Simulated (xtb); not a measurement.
xtb input (GFN1-xTB):

```bash
xtb mol.xyz --gfn 1 --sp --chrg 0 --uhf 2
```
mol.xyz:
```
3

Te     0.04858700     0.04996890     0.70656379
Cl     1.04656474     1.24588258    -1.01826279
Cl    -1.19518381    -1.39872865    -1.14299117
```

Output:

```
           -------------------------------------------------
          |                Calculation Setup                |
           -------------------------------------------------

           -------------------------------------------------
          |                 G F N 1 - x T B                 |
           -------------------------------------------------

        Reference                      10.1021/acs.jctc.7b00118
      * Hamiltonian:
        H0-scaling (s, p, d)           1.850000    2.250000    2.000000
        zeta-weighting                 0.000000
      * Dispersion:
        s8                             2.400000
        a1                             0.630000
        a2                             5.000000
        s9                             0.000000
      * Repulsion:
        kExp                           1.500000
        rExp                           1.000000
      * Coulomb:
        alpha                          2.000000
        third order                    atomic
        anisotropic                    false
      * Halogen bond correction:
        rad-scale                      1.300000
        damping                        0.440000

          ...................................................
          :                      SETUP                      :
          :.................................................:
          :  # basis functions                  30          :
          :  # atomic orbitals                  27          :
          :  # shells                            9          :
          :  # electrons                        20          :
          :  # halogen bonds                     0          :
          :  max. iterations                   250          :
          :  Hamiltonian                  GFN1-xTB          :
          :  restarted?                      false          :
          :  GBSA solvation                  false          :
          :  PC potential                    false          :
          :  electronic temp.          300.0000000     K    :
          :  accuracy                    1.0000000          :
          :  -> integral cutoff          0.2500000E+02      :
          :  -> integral neglect         0.1000000E-07      :
          :  -> SCF convergence          0.1000000E-05 Eh   :
          :  -> wf. convergence          0.2000000E-04 e    :
          :  Broyden damping             0.4000000          :
          :  net charge                          0          :
          :  unpaired electrons                  2          :
          ...................................................

 iter      E             dE          RMSdq      gap      omega  full diag
   1    -12.2101667 -0.122102E+02  0.466E+00    1.57       0.0  T
   2    -12.2128378 -0.267108E-02  0.179E+00    1.32       1.0  T
   3    -12.2185122 -0.567438E-02  0.253E+00    1.31       1.0  T
   4    -12.2262082 -0.769601E-02  0.888E-01    1.28       1.0  T
   5    -12.2268978 -0.689624E-03  0.120E-01    1.28       1.0  T
   6    -12.2269313 -0.335002E-04  0.191E-02    1.28       3.0  T
   7    -12.2269318 -0.523033E-06  0.708E-03    1.28       8.2  T
   8    -12.2269319 -0.963292E-07  0.314E-04    1.28     184.1  T
   9    -12.2269319 -0.193069E-09  0.253E-05    1.28    2283.5  T
  10    -12.2269319 -0.948575E-12  0.257E-06    1.28   22473.5  T

   *** convergence criteria satisfied after 10 iterations ***

         #    Occupation            Energy/Eh            Energy/eV
      -------------------------------------------------------------
         1        2.0000           -1.1892776             -32.3619
       ...           ...                  ...                  ...
         5        2.0000           -0.5165437             -14.0559
         6        2.0000           -0.5064799             -13.7820
         7        2.0000           -0.4792173             -13.0402
         8        2.0000           -0.4575223             -12.4498
         9        2.0000           -0.4513836             -12.2828
        10        1.0000           -0.4211600             -11.4603
        11        1.0000           -0.3603056              -9.8044 (HOMO)
        12                         -0.3131736              -8.5219 (LUMO)
        13                         -0.0710969              -1.9346
        14                         -0.0695809              -1.8934
        15                         -0.0687203              -1.8700
        16                         -0.0662900              -1.8038
       ...                                ...                  ...
        27                          0.3428596               9.3297
      -------------------------------------------------------------
                  HL-Gap            0.0471320 Eh            1.2825 eV
             Fermi-level           -0.3865053 Eh          -10.5173 eV

 transition dipole moment (au) for excitation:          10          11
     X       Y       Z
  -0.0475   0.0402   0.0004  total (au/Debye):    0.062   0.158
 dE (eV)             :    1.656
 oscillator strength :  0.22237E-03

 SCC (total)                   0 d,  0 h,  0 min,  0.017 sec
 SCC setup                      ...        0 min,  0.000 sec (  1.504%)
 Dispersion                     ...        0 min,  0.000 sec (  0.376%)
 classical contributions        ...        0 min,  0.000 sec (  0.214%)
 integral evaluation            ...        0 min,  0.003 sec ( 18.557%)
 iterations                     ...        0 min,  0.004 sec ( 23.122%)
 molecular gradient             ...        0 min,  0.004 sec ( 21.024%)
 printout                       ...        0 min,  0.006 sec ( 34.592%)

         :::::::::::::::::::::::::::::::::::::::::::::::::::::
         ::                     SUMMARY                     ::
         :::::::::::::::::::::::::::::::::::::::::::::::::::::
         :: total energy             -12.223816608837 Eh    ::
         :: gradient norm              0.007972009749 Eh/a0 ::
         :: HOMO-LUMO gap              1.282527811179 eV    ::
         ::.................................................::
         :: SCC energy               -12.226931940384 Eh    ::
         :: -> electrostatic           0.014241152244 Eh    ::
         :: repulsion energy           0.004363699879 Eh    ::
         :: dispersion energy         -0.001248368331 Eh    ::
         :: halogen bond corr.         0.000000000000 Eh    ::
         :: add. restraining           0.000000000000 Eh    ::
         :: total charge               0.000000000193 e     ::
         :::::::::::::::::::::::::::::::::::::::::::::::::::::

           -------------------------------------------------
          |                Property Printout                |
           -------------------------------------------------

    * Orbital Energies and Occupations

         #    Occupation            Energy/Eh            Energy/eV
      -------------------------------------------------------------
         1        2.0000           -1.1892776             -32.3619
         2        2.0000           -0.9306671             -25.3247
         3        2.0000           -0.8661287             -23.5686
         4        2.0000           -0.5361438             -14.5892
         5        2.0000           -0.5165437             -14.0559
         6        2.0000           -0.5064799             -13.7820
         7        2.0000           -0.4792173             -13.0402
         8        2.0000           -0.4575223             -12.4498
         9        2.0000           -0.4513836             -12.2828
        10        1.0000           -0.4211600             -11.4603
        11        1.0000           -0.3603056              -9.8044 (HOMO)
        12                         -0.3131736              -8.5219 (LUMO)
        13                         -0.0710969              -1.9346
Note: The following floating-point exceptions are signalling: IEEE_UNDERFLOW_FLAG IEEE_DENORMAL
normal termination of xtb
        14                         -0.0695809              -1.8934
        15                         -0.0687203              -1.8700
        16                         -0.0662900              -1.8038
        17                         -0.0586796              -1.5968
        18                         -0.0384596              -1.0465
        19                         -0.0154893              -0.4215
        20                         -0.0131551              -0.3580
        21                         -0.0105358              -0.2867
        22                         -0.0041184              -0.1121
       ...                                ...                  ...
        27                          0.3428596               9.3297
      -------------------------------------------------------------
                  HL-Gap            0.0471320 Eh            1.2825 eV
             Fermi-level           -0.3865053 Eh          -10.5173 eV

  Mulliken/CM5 charges         n(s)   n(p)   n(d)
     1Te    0.25274  0.27899   2.001  3.505  0.241
     2Cl    0.00947 -0.00880   1.953  5.033  0.004
     3Cl   -0.26220 -0.27019   1.977  5.280  0.005

Wiberg/Mayer (AO) data.
largest (>0.10) Wiberg bond orders for each atom

 ---------------------------------------------------------------------------
     #   Z sym  total        # sym  WBO       # sym  WBO       # sym  WBO
 ---------------------------------------------------------------------------
     1  52 Te   2.292 --     2 Cl   1.331     3 Cl   0.961
     2  17 Cl   1.421 --     1 Te   1.331
     3  17 Cl   1.051 --     1 Te   0.961
 ---------------------------------------------------------------------------

Topologies differ in total number of bonds
Writing topology from bond orders to xtbtopo.mol

 dipole moment from electron density (au)
     X       Y       Z
   0.5725   0.6620   1.3096  total (Debye):    4.004

           -------------------------------------------------
          | TOTAL ENERGY              -12.223816608837 Eh   |
          | GRADIENT NORM               0.007972009749 Eh/α |
          | HOMO-LUMO GAP               1.282527811179 eV   |
           -------------------------------------------------

------------------------------------------------------------------------
------------------------------------------------------------------------
 total:
 SCF:
```
